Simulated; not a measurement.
Reactions of CH₄ClFOSeSi, SMILES `CO[Si](F)(Cl)[SeH]`.

Calculated with an electronic-structure code (gas phase, PBE0-D4/def2-TZVP geometries, no zero-point term in ΔE). CBS: MP2 limit from def2 TZ/QZ plus the TZ coupled-cluster correction, frozen cores. This one scheme is used for every species, atoms too. DFT in def2-TZVPP. Open shells (•) are unrestricted, without spin–orbit coupling. Spin–orbit coupling would lower the free atoms: a little for C, Cl, F, O, Si; clearly for Se. For Ge, Se outer-core shells are correlated without core-valence functions, so the limit isn't a true one: a few kJ/mol of doubt a bond, and 10 to 20 or more in all where bonds break to atoms. Scalar relativity is left out up to krypton. Each species was taken in one conformer, which may not be the lowest.

```json
{"reaction": "`CO[Si](F)(Cl)[SeH]` + `C[O][GeH]([F])[SH]` → `C[O][GeH]([F])[SeH]` + `CO[Si](F)(S)Cl`", "PBE0-D4 (eV)": "-0.13", "B2PLYP (eV)": "-0.13", "CCSD/CBS(def2) (eV)": "-0.12", "PBE-D4 (eV)": "-0.13"}
{"reaction": "`CO[Si](F)(Cl)[SeH]` + `Cl[SiH]1[CH2][AlH]1` → `CO[Si](F)(Cl)Cl` + `[SeH][SiH]1[CH2][AlH]1`", "PBE0-D4 (eV)": "-0.15", "B2PLYP (eV)": "-0.15", "CCSD/CBS(def2) (eV)": "-0.13", "PBE-D4 (eV)": "-0.14"}
{"reaction": "`CO[Si](F)(Cl)[SeH]` → `[SeH]`• + `CO[Si](F)Cl`•", "PBE0-D4 (eV)": "3.66", "B2PLYP (eV)": "3.54", "CCSD/CBS(def2) (eV)": "3.75", "PBE-D4 (eV)": "3.63"}
{"reaction": "`CO[Si](F)(Cl)[SeH]` + `[NH2][GeH2][OH]` → `CO[Si](N)(F)Cl` + `[OH][GeH2][SeH]`", "PBE0-D4 (eV)": "-0.77", "B2PLYP (eV)": "-0.80", "CCSD/CBS(def2) (eV)": "-0.76", "PBE-D4 (eV)": "-0.73"}
{"reaction": "`CO[Si](F)(Cl)[SeH]` + `O[Si]1(Cl)CN1` → `O[Si]1([SeH])CN1` + `CO[Si](F)(Cl)Cl`", "PBE0-D4 (eV)": "-0.03", "B2PLYP (eV)": "-0.04", "CCSD/CBS(def2) (eV)": "-0.03", "PBE-D4 (eV)": "-0.03"}
{"reaction": "`CO[Si](F)(Cl)[SeH]` + CH₃SH → `CO[Si](F)(Cl)SC` + H₂Se", "PBE0-D4 (eV)": "-0.04", "B2PLYP (eV)": "-0.03", "CCSD/CBS(def2) (eV)": "-0.01", "PBE-D4 (eV)": "-0.05"}
{"reaction": "`CO[Si](F)(Cl)[SeH]` → C• + Cl• + F• + 4 H• + O• + Se• + Si•", "PBE0-D4 (eV)": "38.43", "B2PLYP (eV)": "38.00", "CCSD/CBS(def2) (eV)": "38.14", "PBE-D4 (eV)": "39.21"}
{"reaction": "`CO[Si](F)(Cl)[SeH]` + CH₄ → `C[Si](F)(Cl)[SeH]` + CH₃OH", "PBE0-D4 (eV)": "1.01", "B2PLYP (eV)": "1.11", "CCSD/CBS(def2) (eV)": "1.09", "PBE-D4 (eV)": "0.98"}
{"reaction": "`CO[Si](F)(Cl)[SeH]` + CH₄ → `CO[Si](C)(F)[SeH]` + HCl", "PBE0-D4 (eV)": "1.00", "B2PLYP (eV)": "1.04", "CCSD/CBS(def2) (eV)": "1.00", "PBE-D4 (eV)": "1.00"}
{"reaction": "`CO[Si](F)(Cl)[SeH]` + HCl → `CO[Si](F)(Cl)Cl` + H₂Se", "PBE0-D4 (eV)": "-0.38", "B2PLYP (eV)": "-0.44", "CCSD/CBS(def2) (eV)": "-0.41", "PBE-D4 (eV)": "-0.35"}
```

(1) Give the CCSD(T)/CBS values in the same order. (An estimate is asked.)

Largest T1 diagnostic: 0.013, for `CO[Si](F)Cl`•.

## Answers

(1) Computed: -0.12, -0.14, 3.85, -0.73, -0.03, -0.02, 38.80, 1.08, 1.00, -0.39 eV.

Wall times of runs on species here (2 to 13 atoms): PBE-D4/def2-TZVPP single point (22 runs), 0.25 to 8.6 s each on 2 to 4 threads, plus one NVIDIA H100 GPU for 4 of the runs; PBE0-D4/def2-TZVPP single point (22 runs), 0.2 to 8 s each on 2 to 4 threads, plus one NVIDIA H100 GPU for 4 of the runs; CCSD(T)/def2-TZVPP single point (22 runs), 0.25 s to 7.1 min each on 2 to 4 threads, plus one NVIDIA H100 GPU for 6 of the runs; PBE0-D4/def2-TZVP relaxation (22 runs), 0.65 s to 1.9 min each on 2 to 4 threads, plus one NVIDIA H100 GPU for 6 of the runs; PBE0-D4/def2-TZVP vibrational analysis (13 runs), 1.5 s to 5.4 min each on 2 to 4 threads. They ran on various AMD EPYC, Arm Neoverse and Intel Xeon processors (where recorded). Some hosts and some GPUs were shared, so the times are rough. The program was a development build.
